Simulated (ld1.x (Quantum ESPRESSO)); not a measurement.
# Pseudopotential generation for beryllium: PAW, BLYP, scalar-relativistic.

ld1.x (Quantum ESPRESSO) 7.5 was run on this input:

```
&input
   title='Be', zed=4., rel=1, dft='BLYP', iswitch=3,
   config='[He] 2s1.5 2p0 3d-2',
   nld=3, rlderiv=4.05, eminld=-3.0, emaxld=5.0, deld=0.02
 /
 &inputp
   pseudotype=3, lpaw=.true., tm=.true., lloc=-1, rcloc=1.95,
   nlcc=.true., rcore=1.10,
   which_augfun='BESSEL', rmatch_augfun=1.20,
   file_pseudopw='Be.UPF', file_wfcaegen='ae.wfc', file_wfcncgen='nc.wfc', file_beta='beta', file_chi='chi', file_wfcusgen='us.wfc'
 /
6
2S  1  0   1.50   0.00  1.30  1.60  0.0
2S  1  0   0.00   0.30  1.30  1.60  0.0
2P  2  1   0.00   0.00  2.85  3.75  0.0
2P  2  1   0.00   0.05  2.85  3.75  0.0
3D  3  2  -2.00   0.25  2.70  3.65  0.0
3D  3  2  -2.00   0.65  2.70  3.65  0.0
 &test
   configts(1)='2s1.5 2p0'
 /
```

Command:

```bash
ld1.x < Be.in > Be.out
```

Output (shortened: banner, matrices, multipoles, cross overlaps and the repeated all-electron block are left out):

```
[... start of the log left out ...]

     s(1S/1S) =  1.000000  <r> =   0.4205  <r2> =    0.2414  r(max) =   0.2661
     s(2S/2S) =  1.000000  <r> =   2.4266  <r2> =    7.0150  r(max) =   1.9420
     s(2P/2P) =  1.000000  <r> =   2.6925  <r2> =    9.0353  r(max) =   2.0162

     ------------------------ End of All-electron run ------------------------

     --------------------- Generating PAW atomic setup --------------------

      Generating local potential from pseudized AE potential:
      Matching radius rcloc =   1.9500

      Local pseudo, rcloc= 1.942 Estimated cut-off energy=     6.12 Ry

      Computing core charge for nlcc:

       r > 1.11 : true rho core
       r < 1.11 : rho core = a sin(br)/r    a=   0.41  b=   2.46

      Integrated core pseudo-charge :   0.24
      Wfc-us  2S rcutus= 1.590  Estimated cut-off energy=    16.75 Ry
      Wfc-us  2S rcutus= 1.590  Estimated cut-off energy=    18.25 Ry
      Wfc-us  2P rcutus= 3.720  Estimated cut-off energy=     5.79 Ry
      Wfc-us  2P rcutus= 3.720  Estimated cut-off energy=    10.94 Ry
      Wfc-us  3D rcutus= 3.628  Estimated cut-off energy=     8.34 Ry
      Wfc-us  3D rcutus= 3.628  Estimated cut-off energy=     9.17 Ry

     Required augmentation: BESSEL   radius:    1.200000
     Suggested rho cutoff for augmentation:  68.07 Ry

 %%%%%%%%%%%%%%%%%%%%%%%%%%%%%%%%%%%%%%%%%%%%%%%%%%%%%%%%%%%%%%%%%%%%%%%%%%%%%%
     Error in routine new_paw_hamiltonian (1):
     negative rho
 %%%%%%%%%%%%%%%%%%%%%%%%%%%%%%%%%%%%%%%%%%%%%%%%%%%%%%%%%%%%%%%%%%%%%%%%%%%%%%

     stopping ...
```

The run stopped because the spherical valence density built from the smooth waves and the augmentation charge turned negative at some radius.

The run took about 0.09 s on one core of a shared server CPU.
